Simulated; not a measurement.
Ba II, configuration [Xe] 6s1. Calculated with a radial shooting solver on a logarithmic mesh with Libxc functionals: scalar-relativistic Kohn-Sham, PBE, spin-polarised, spherical densities, finite nucleus; open shells are filled with parallel spins first (spin-orbit coupling, left out, can overturn this in heavy ions); Fermi nuclear charge, rms radius 4.8378 fm.

Unscreened Slater integrals over Kohn-Sham orbitals (eV). They are taken over the spin-up orbitals.

\begin{tabular}{lr}
integral & value \\ \hline
F0(6s,6s) & 5.6871 \\
F0(6s,5p) & 7.0075 \\
G1(6s,5p) & 0.58067 \\
F0(6s,5s) & 7.1288 \\
G0(6s,5s) & 0.31607 \\
F0(6s,4d) & 7.4929 \\
G2(6s,4d) & 0.20857 \\
F0(5p,5p) & 12.795 \\
F2(5p,5p) & 6.8919 \\
F0(5p,5s) & 13.721 \\
G1(5p,5s) & 9.1480 \\
F0(5p,4d) & 16.019 \\
F2(5p,4d) & 4.5197 \\
G1(5p,4d) & 1.3101 \\
G3(5p,4d) & 1.2581 \\
F0(5s,5s) & 14.942 \\
F0(5s,4d) & 18.266 \\
G2(5s,4d) & 2.0774 \\
F0(4d,4d) & 30.642 \\
F2(4d,4d) & 15.592 \\
F4(4d,4d) & 10.407 \\
\end{tabular}

Time and hardware: the calculation behind this took 0.24 s (wall time) on one thread (processor not recorded).
